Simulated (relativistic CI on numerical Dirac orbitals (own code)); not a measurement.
## Electric-dipole transitions in Tm30+

Computed by Dirac-Coulomb-Breit CI, KLI orbitals optimised for each configuration, a model potential for QED, unscaled Slater integrals (own radial code, finite nucleus).

Configurations in the expansion (outside the closed core [Ar] 3d10): 4s²4p⁶4d³, 4s²4p⁵4d⁴, 4s²4p⁶4d²4f, 4s4p⁶4d⁴, 4s²4p⁵4d³4f, 4s4p⁶4d³4f, 4s²4p⁶4d²5s, 4s²4p⁶4d4f5s, 4s²4p⁶4d²5p, 4s²4p⁶4d²5d, 4s²4p⁵4d³5s, 4s²4p⁶4d²5f, 4s²4p⁶4d5s5p, 4p⁶4d⁴4f, 4s²4p⁵4d³5p, 4s²4p⁶4d²5g, 4s4p⁶4d²4f5s, 4s²4p⁶4d²6s, 4s4p⁶4d³5s, 4s²4p⁶4d²6p, 4s²4p⁶4d²6f, 4s²4p⁶4d²7p, 4s²4p⁶4d4f², 4s²4p⁶4f³, 4s²4p⁵4d4f³, 4s4p⁶4d4f³, 4s²4p⁶4f²5s, 4s²4p⁶4d5s², 4s²4p⁶4f5s², 4s²4p⁵4d4f5s², 4s4p⁶4d4f5s², 4s²4p⁶4d5p², 4s²4p⁶4f5p², 4s²4p⁵4d4f5p², 4s4p⁶4d4f5p², 4s²4p⁶5s5p². Double excitations out of closed p, d and f shells are left out; levels of such configurations are missing from the list, as are those of other unlisted configurations, and high levels can miss mixing partners. These lack a partner that the ground configuration has and come out too high: 4s²4p⁶4d²5p, 4s²4p⁶4d²5d, 4s²4p⁵4d³5s, 4s²4p⁶4d²5f, 4s²4p⁵4d³5p.

| λ vac (nm) | Lower | Upper | A (s⁻¹) | log gf | S velocity/length |
| --- | --- | --- | --- | --- | --- |
| 5.2388 | 4s²4p⁶4d³ ²G9/2 [5] | 4s²4p⁵4d⁴ ²G°7/2 [251] | 1.03e+12 | 0.53 | 0.80 |
| 5.3024 | 4s²4p⁶4d³ ⁴F9/2 [9] | 4s²4p⁵4d⁴ ⁴D°7/2 [260] | 1.29e+12 | 0.64 | 0.78 |
| 5.3668 | 4s²4p⁶4d³ ²H11/2 [12] | 4s²4p⁵4d⁴ ²H°11/2 [263] | 2.62e+12 | 1.13 | 0.74 |
| 5.3682 | 4s²4p⁶4d³ ²F7/2 [15] | 4s²4p⁵4d⁴ ²F°7/2 [267] | 2.06e+12 | 0.85 | 0.77 |
| 5.3710 | 4s²4p⁶4d³ ⁴F3/2 [1] | 4s²4p⁵4d⁴ ⁴D°1/2 [218] | 2.54e+12 | 0.34 | 0.77 |
| 5.3758 | 4s²4p⁶4d³ ²H11/2 [12] | 4s²4p⁵4d⁴ ²G°9/2 [261] | 1.50e+12 | 0.81 | 0.82 |
| 5.3974 | 4s²4p⁶4d³ ²D5/2 [13] | 4s²4p⁵4d⁴ ⁴D°7/2 [260] | 1.57e+12 | 0.74 | 0.76 |
| 5.4393 | 4s²4p⁶4d³ ²G9/2 [16] | 4s²4p⁵4d⁴ ²F°7/2 [272] | 2.36e+12 | 0.92 | 0.81 |
| 5.4467 | 4s²4p⁶4d³ ²G9/2 [16] | 4s²4p⁵4d⁴ ²H°11/2 [271] | 2.53e+12 | 1.13 | 0.80 |
| 5.4497 | 4s²4p⁶4d³ ²G9/2 [16] | 4s²4p⁵4d⁴ ²G°9/2 [270] | 2.51e+12 | 1.05 | 0.78 |
| 5.4532 | 4s²4p⁶4d³ ²D5/2 [19] | 4s²4p⁵4d⁴ ²D°5/2 [278] | 2.54e+12 | 0.83 | 0.77 |
| 5.4636 | 4s²4p⁶4d³ ²D5/2 [19] | 4s²4p⁵4d⁴ ²F°7/2 [277] | 2.48e+12 | 0.95 | 0.79 |
| 5.5309 | 4s²4p⁶4d³ ²G9/2 [5] | 4s²4p⁵4d⁴ ²H°9/2 [226] | 1.16e+12 | 0.73 | 0.78 |
| 5.5513 | 4s²4p⁶4d³ ⁴F5/2 [2] | 4s²4p⁵4d⁴ ⁴D°3/2 [219] | 1.47e+12 | 0.43 | 0.78 |
| 5.5808 | 4s²4p⁶4d³ ²G9/2 [5] | 4s²4p⁵4d⁴ ⁴F°9/2 [223] | 1.02e+12 | 0.68 | 0.78 |
| 5.6187 | 4s²4p⁶4d³ ⁴F7/2 [4] | 4s²4p⁵4d⁴ ⁴F°7/2 [220] | 7.28e+11 | 0.44 | 0.81 |
| 5.6994 | 4s²4p⁶4d³ ⁴F9/2 [9] | 4s²4p⁵4d⁴ ²H°11/2 [235] | 1.09e+12 | 0.80 | 0.85 |
| 5.7160 | 4s²4p⁶4d³ ⁴F7/2 [8] | 4s²4p⁵4d⁴ ²G°7/2 [231] | 1.12e+12 | 0.64 | 0.80 |
| 5.7230 | 4s²4p⁶4d³ ⁴F7/2 [8] | 4s²4p⁵4d⁴ ²H°9/2 [229] | 1.02e+12 | 0.70 | 0.82 |
| 5.7352 | 4s²4p⁶4d³ ²H11/2 [12] | 4s²4p⁶4d²4f ²I°13/2 [240] | 1.82e+12 | 1.10 | 0.86 |
| 5.7572 | 4s²4p⁶4d³ ⁴F9/2 [9] | 4s²4p⁵4d⁴ ²H°9/2 [229] | 8.63e+11 | 0.63 | 0.79 |
| 5.8205 | 4s²4p⁶4d³ ²F7/2 [15] | 4s²4p⁵4d⁴ ²H°9/2 [241] | 1.29e+12 | 0.82 | 0.83 |
| 5.8691 | 4s²4p⁶4d³ ⁴F5/2 [2] | 4s²4p⁶4d²4f ⁴G°7/2 [197] | 1.29e+12 | 0.73 | 0.84 |
| 5.8727 | 4s²4p⁶4d³ ⁴F7/2 [4] | 4s²4p⁶4d²4f ²G°9/2 [208] | 1.52e+12 | 0.90 | 0.86 |
| 5.8848 | 4s²4p⁶4d³ ²G9/2 [5] | 4s²4p⁶4d²4f ²I°11/2 [210] | 2.08e+12 | 1.11 | 0.89 |
| 5.8903 | 4s²4p⁶4d³ ⁴F3/2 [1] | 4s²4p⁶4d²4f ⁴G°5/2 [176] | 2.04e+12 | 0.80 | 0.84 |
| 5.9308 | 4s²4p⁶4d³ ⁴F5/2 [2] | 4s²4p⁶4d²4f ⁴G°5/2 [193] | 1.41e+12 | 0.65 | 0.83 |
| 5.9382 | 4s²4p⁶4d³ ⁴P3/2 [3] | 4s²4p⁶4d²4f ⁴D°3/2 [198] | 1.31e+12 | 0.44 | 0.85 |
| 5.9634 | 4s²4p⁶4d³ ⁴F7/2 [4] | 4s²4p⁶4d²4f ⁴G°7/2 [197] | 6.90e+11 | 0.47 | 0.80 |
| 6.0053 | 4s²4p⁶4d³ ⁴F3/2 [1] | 4s²4p⁶4d²4f ⁴F°3/2 [169] | 1.24e+12 | 0.43 | 0.84 |

Terms are leading LS components. Brackets give the number of a level in order of energy, since labels repeat. The list gives strong lines, with weight on those to low levels, among the lowest 400 of 9541 levels, so that lines to higher ones, which can be the strongest, are missing. Levels whose partners in the same complex of configurations lie outside the list can be far off, and so can their lines. Rates are taken at the computed energies, electric ones in the length gauge. A velocity-to-length ratio far from 1 marks an uncertain rate.

At this charge energies of transitions that change n are usually good to better than 1 %, and those within a shell (Δn = 0) to a few per cent. Terms inside the open d or f shell come out 10 to 20 % too wide with unscaled integrals.

LS names give the leading component of a level, which can be under half, so a name can repeat, a term be missing and a line seem to break the LS rules.

Cost: the run behind this needed 12 s on one thread of Arm Neoverse V2. The host was shared, so the time is rough.
